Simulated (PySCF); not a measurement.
# Simulated absorption spectrum

C6H13As.
SMILES: `C[C@@H]1CC[As](C)C1`

Computed with PySCF, TDDFT PBE0/def2-SVPD, vertical, gas phase, core orbitals frozen in the response. The structure is a single PBE0-D3(BJ)/def2-SVP conformer in the gas phase; no vibrational or solvent corrections. The PBE0/def2-SVPD calculation is non-relativistic and has no spin–orbit coupling, an omission that weighs most on arsenic.

Each state is given a Gaussian of 0.25 eV full width at half maximum, with ε(max) = 2.175×10⁸ f / Δν̃ (Δν̃ the width in cm⁻¹). The width is an assumption, not a result. The curve ends short of the highest state used, and states not computed would add to its high-energy end.

```json
{"E (eV)": "5.69", "ε (L mol⁻¹ cm⁻¹)": "8"}
{"E (eV)": "5.71", "ε (L mol⁻¹ cm⁻¹)": "16"}
{"E (eV)": "5.74", "ε (L mol⁻¹ cm⁻¹)": "41"}
{"E (eV)": "5.77", "ε (L mol⁻¹ cm⁻¹)": "101"}
{"E (eV)": "5.80", "ε (L mol⁻¹ cm⁻¹)": "226"}
{"E (eV)": "5.82", "ε (L mol⁻¹ cm⁻¹)": "373"}
{"E (eV)": "5.85", "ε (L mol⁻¹ cm⁻¹)": "741"}
{"E (eV)": "5.88", "ε (L mol⁻¹ cm⁻¹)": "1368"}
{"E (eV)": "5.90", "ε (L mol⁻¹ cm⁻¹)": "1977"}
{"E (eV)": "5.93", "ε (L mol⁻¹ cm⁻¹)": "3237"}
{"E (eV)": "5.96", "ε (L mol⁻¹ cm⁻¹)": "4942"}
{"E (eV)": "5.98", "ε (L mol⁻¹ cm⁻¹)": "6310"}
{"E (eV)": "6.01", "ε (L mol⁻¹ cm⁻¹)": "8622"}
{"E (eV)": "6.04", "ε (L mol⁻¹ cm⁻¹)": "11064"}
{"E (eV)": "6.07", "ε (L mol⁻¹ cm⁻¹)": "13376"}
{"E (eV)": "6.09", "ε (L mol⁻¹ cm⁻¹)": "14709"}
{"E (eV)": "6.12", "ε (L mol⁻¹ cm⁻¹)": "16207"}
{"E (eV)": "6.15", "ε (L mol⁻¹ cm⁻¹)": "16939"}
{"E (eV)": "6.17", "ε (L mol⁻¹ cm⁻¹)": "16947"}
{"E (eV)": "6.20", "ε (L mol⁻¹ cm⁻¹)": "16231"}
{"E (eV)": "6.23", "ε (L mol⁻¹ cm⁻¹)": "14728"}
{"E (eV)": "6.25", "ε (L mol⁻¹ cm⁻¹)": "13379"}
{"E (eV)": "6.28", "ε (L mol⁻¹ cm⁻¹)": "11028"}
{"E (eV)": "6.31", "ε (L mol⁻¹ cm⁻¹)": "8544"}
{"E (eV)": "6.33", "ε (L mol⁻¹ cm⁻¹)": "6956"}
{"E (eV)": "6.36", "ε (L mol⁻¹ cm⁻¹)": "4842"}
{"E (eV)": "6.39", "ε (L mol⁻¹ cm⁻¹)": "3180"}
{"E (eV)": "6.42", "ε (L mol⁻¹ cm⁻¹)": "2028"}
{"E (eV)": "6.44", "ε (L mol⁻¹ cm⁻¹)": "1541"}
{"E (eV)": "6.47", "ε (L mol⁻¹ cm⁻¹)": "1206"}
{"E (eV)": "6.50", "ε (L mol⁻¹ cm⁻¹)": "1308"}
{"E (eV)": "6.52", "ε (L mol⁻¹ cm⁻¹)": "1602"}
{"E (eV)": "6.55", "ε (L mol⁻¹ cm⁻¹)": "2352"}
{"E (eV)": "6.58", "ε (L mol⁻¹ cm⁻¹)": "3414"}
{"E (eV)": "6.60", "ε (L mol⁻¹ cm⁻¹)": "4237"}
{"E (eV)": "6.63", "ε (L mol⁻¹ cm⁻¹)": "5514"}
{"E (eV)": "6.66", "ε (L mol⁻¹ cm⁻¹)": "6640"}
{"E (eV)": "6.68", "ε (L mol⁻¹ cm⁻¹)": "7192"}
{"E (eV)": "6.71", "ε (L mol⁻¹ cm⁻¹)": "7588"}
{"E (eV)": "6.74", "ε (L mol⁻¹ cm⁻¹)": "7394"}
{"E (eV)": "6.77", "ε (L mol⁻¹ cm⁻¹)": "6660"}
{"E (eV)": "6.79", "ε (L mol⁻¹ cm⁻¹)": "5950"}
{"E (eV)": "6.82", "ε (L mol⁻¹ cm⁻¹)": "4730"}
{"E (eV)": "6.85", "ε (L mol⁻¹ cm⁻¹)": "3541"}
{"E (eV)": "6.87", "ε (L mol⁻¹ cm⁻¹)": "2871"}
{"E (eV)": "6.90", "ε (L mol⁻¹ cm⁻¹)": "2159"}
{"E (eV)": "6.93", "ε (L mol⁻¹ cm⁻¹)": "1875"}
{"E (eV)": "6.95", "ε (L mol⁻¹ cm⁻¹)": "1938"}
{"E (eV)": "6.98", "ε (L mol⁻¹ cm⁻¹)": "2397"}
{"E (eV)": "7.01", "ε (L mol⁻¹ cm⁻¹)": "3241"}
{"E (eV)": "7.04", "ε (L mol⁻¹ cm⁻¹)": "4373"}
{"E (eV)": "7.06", "ε (L mol⁻¹ cm⁻¹)": "5222"}
{"E (eV)": "7.09", "ε (L mol⁻¹ cm⁻¹)": "6529"}
{"E (eV)": "7.12", "ε (L mol⁻¹ cm⁻¹)": "7759"}
{"E (eV)": "7.14", "ε (L mol⁻¹ cm⁻¹)": "8487"}
{"E (eV)": "7.17", "ε (L mol⁻¹ cm⁻¹)": "9411"}
```

Question: Locate the maxima and give the states behind the curve.

Answer: 201 nm (6.16 eV), ε about 17000, made up of S2 (43%) and S3 (51%); 185 nm (6.72 eV), ε about 7600, made up of S4 (100%) (ε in L mol⁻¹ cm⁻¹; maxima over ε = 5, shares over 10%). At its high-energy end, 7.17 eV, the curve is still rising (ε about 9400, from S5, S6 and S7). The states used: S1 6.06 eV (f 0.017); S2 6.10 eV (f 0.077); S3 6.22 eV (f 0.094); S4 6.72 eV (f 0.070); S5 7.13 eV (f 0.043); S6 7.20 eV (f 0.027); S7 7.34 eV (f 0.080); S8 7.71 eV (f 0.017); S9 7.74 eV (f 0.014); S10 7.77 eV (f 0.0020).

Question: On this curve, what absorbance would a 10⁻³ mol/L sample give at 193 nm over a 1 cm path?

Answer: 193 nm is 6.424 eV, where ε is about 1900 L mol⁻¹ cm⁻¹, so A = ε c l ≈ 1.9 (Beer–Lambert, with the gas-phase spectrum and the assumed width).

Question: Does any computed singlet lie in the visible range?

Answer: No computed singlet lies in the visible range (380 to 750 nm); the lowest, at 204 nm, stands 2.80 eV above its violet end (3.26 eV).

Question: What would ε be at 6.16 eV, the highest of these maxima, with half the width (0.125 eV)?

Answer: About 20500 L mol⁻¹ cm⁻¹ against 17000, a factor of about 1.2; a lone state at its own centre would give exactly 2.

All these states lie below the vertical ionisation energy of 8.29 eV (ΔSCF).

Hardware: an Arm Neoverse V1 with one thread, shared host with 32 logical CPUs at a one-minute load of 16. Cost: 2.4 min wall, 1.0 GiB resident at most.

Without π bonds the low states are Rydberg-like; a valence basis with one diffuse set may place them up to an eV too high.
